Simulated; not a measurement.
Q: The mean radii <r> (bohr) of the occupied orbitals of an atom or ion are listed with their occupations. All-electron calculation, Dirac Kohn-Sham, PBE, spin-unpolarised, spherical densities, finite nucleus; Fermi nuclear charge, rms radius of each element as measured or else 0.836 A^(1/3) + 0.57 fm. Program: a radial shooting solver on a logarithmic mesh with Libxc functionals.

| orbital | occ. | <r> |
|---|---|---|
| 1s1/2 | 2 | 0.01410 |
| 2s1/2 | 2 | 0.05793 |
| 2p1/2 | 2 | 0.04699 |
| 2p3/2 | 4 | 0.05666 |
| 3s1/2 | 2 | 0.1425 |
| 3p1/2 | 2 | 0.1329 |
| 3p3/2 | 2 | 0.1475 |

Name the element and its charge. Open shells, if any, fill j = l - 1/2 first.

A: Z = 90, thorium, charge +74: Th74+ in [Ne] 3s2 3p4. The 1s radius gives Z: for a bare nucleus <r> = (2 gamma + 1)/(2Z) with gamma = sqrt(1 - (Z/c)^2), 0.01393 bohr for Z = 90, and screening makes it slightly larger (0.01410 here). The occupations add up to 16, and the charge is Z minus that.

Run time: the run behind this took 0.05 s of wall time on one thread (processor not recorded).
